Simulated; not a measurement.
Results of a calculation; reference values are marked as such.
Exchange energies: the exact (Fock) value of the Kohn-Sham orbitals and density-functional approximations, in hartree. Species: Au [Xe] 4f14 5d10 6s1; Rb [Kr] 5s1; B2+ [He] 2s1; Fm97+ [He] 2s1. Code: a radial shooting solver on a logarithmic mesh with Libxc functionals. Model: non-relativistic Kohn-Sham, exchange-only LDA, spin-polarised, spherical densities, point nucleus. Every spin shell is full or empty, so the densities are truly spherical. Functionals are evaluated on that one density, not self-consistently.

functional        Au        Rb       B2+     Fm97+
exact       -337.881  -97.6816  -3.19154  -71.7993
LDA          -325.14   -92.350   -2.7656   -62.354
PBE          -336.88   -97.290   -3.1517   -70.794
OPTX         -344.39   -98.568   -3.1877   -71.615
SOGGA        -331.92   -95.234   -3.0078   -67.642
B86b         -338.05   -97.751   -3.1806   -71.435
TPSS         -336.60   -97.571   -3.2037   -72.042
revTPSS      -334.98   -96.890   -3.1997   -71.944
SCAN         -338.18   -97.931   -3.1896   -71.607
MS2          -335.77   -97.255   -3.2064   -72.022
Tao-Mo       -335.21   -97.026   -3.2081   -72.102

Cost: 4 timed runs behind this needed 0.06 to 0.33 s of wall time each, on one thread (processor not recorded).
